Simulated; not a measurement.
Kinetic energies: the exact non-interacting value of the Kohn-Sham orbitals and orbital-free approximations, in hartree. Species: Ru3+ [Kr] 4d5; Cu [Ar] 3d10 4s1; Fm93+ [He] 2s2 2p3; Tc [Kr] 4d5 5s2; C2+ [He] 2s2. All-electron calculation, non-relativistic Kohn-Sham, PBE, spin-polarised, spherical densities, point nucleus. Program: a radial shooting solver on a logarithmic mesh with Libxc functionals. Every spin shell is full or empty, so the densities are truly spherical. Functionals are evaluated on that one density, not self-consistently.

| functional | Ru3+ | Cu | Fm93+ | Tc | C2+ |
|---|---|---|---|---|---|
| exact | 4439.37 | 1639.11 | 15818.3 | 4204.49 | 36.3762 |
| Thomas-Fermi | 4195.6 | 1533.3 | 14573 | 3972.0 | 32.563 |
| von Weizsacker | 1926.9 | 818.53 | 10542 | 1837.6 | 32.987 |
| TF + vW | 6122.5 | 2351.9 | 25114 | 5809.5 | 65.550 |
| LC94 | 4443.1 | 1636.8 | 15809 | 4207.9 | 36.233 |
| revAPBEK | 4454.3 | 1642.3 | 15890 | 4218.7 | 36.529 |
| Thakkar | 4416.7 | 1629.7 | 15779 | 4183.2 | 36.309 |
| Pearson | 4397.3 | 1617.1 | 15419 | 4164.3 | 34.718 |
| LKT | 5336.6 | 2026.6 | 21452 | 5060.5 | 55.229 |
| DePristo-Kress | 4436.8 | 1635.5 | 15744 | 4201.9 | 35.728 |
| Ernzerhof | 4423.2 | 1630.7 | 15939 | 4188.9 | 36.952 |

Time and hardware: 5 timed runs behind this took 0.12 to 0.3 s of wall time each (median 0.27 s), on one thread (processor not recorded).
